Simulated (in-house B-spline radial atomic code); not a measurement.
# Excitations of Og⁶⁺ by several methods

Full response, energies in eV; labels give the largest channel, * marks a mixed state, a dash one above the method's threshold, and an imaginary frequency an unstable closed-shell reference. Computed with a B-spline radial code for spherical atoms: linear response of the closed shell [Rn] 5f14 6d10 7s2 with each method's own kernel (bare exchange for TDHF, static screening on G0W0 levels for BSE, the adiabatic kernel for functionals); scalar-relativistic (spin-free one-electron X2C), finite nucleus, no spin-orbit coupling, no double excitations, S, P, D and F terms only; shells from n = 5 respond. Only terms of natural parity with L up to 3 were computed.

The configuration is carried over from the isoelectronic series.

Spin-orbit coupling is strong here, so these LS terms don't match observed levels.

| method | 7s → 7p 3P | 7s → 7p 1P | 6d → 7p 3P | α (bohr³) |
| --- | --- | --- | --- | --- |
| TDHF | 23.853 | 27.283 | 37.32 | 4.932 |
| BSE on G0W0@HF | 25.135 | 28.186 | 37.64 | 4.69 |
| LDA VWN5 | 25.129 | 27.542 | 36.47 | 4.755 |
| PBE | 24.972 | 27.528 | 36.45 | 4.776 |
| PBE0 | 24.866 | 27.581 | 36.87 | 4.802 |
| B3LYP (VWN-RPA) | 24.712 | 27.405 | 36.40 | 4.797 |
| CAM-B3LYP | 24.552 | 27.244 | 36.23 | 4.811 |
| LC-wPBE | 24.587 | 27.237 | 36.32 | 4.822 |
| wB97X | ? | ? | ? | ? |
| HSE06 | 24.842 | 27.532 | 36.81 | 4.805 |
| BHandHLYP | 24.465 | 27.384 | 36.75 | 4.834 |
| BLYP | 24.715 | 27.338 | 36.01 | 4.78 |
| PBEsol | 25.023 | 27.602 | 36.54 | 4.771 |
| BP86 | 25.074 | 27.604 | 36.60 | 4.778 |
| LDA exchange-only | 24.509 | 27.294 | 35.81 | 4.798 |
| B97-1 | ? | ? | ? | ? |
| RPBE | 24.959 | 27.540 | 36.47 | 4.783 |
| OLYP | 24.893 | 27.680 | 36.67 | 4.744 |

Q: What does wB97X give?

A: 7s → 7p 3P: 25.267; 7s → 7p 1P: 27.415; 6d → 7p 3P: 36.99; α: 4.827 (eV, bohr³).

Q: What does B97-1 give?

A: 7s → 7p 3P: 25.328; 7s → 7p 1P: 27.606; 6d → 7p 3P: 36.91; α: 4.794 (eV, bohr³).

Run times: 17 timed runs behind this took 2.6 to 6.7 s of wall time each (median 3.9 s), on one thread of Intel Xeon Platinum 8488C (Sapphire Rapids). The hosts were shared with other jobs, which can slow a run.
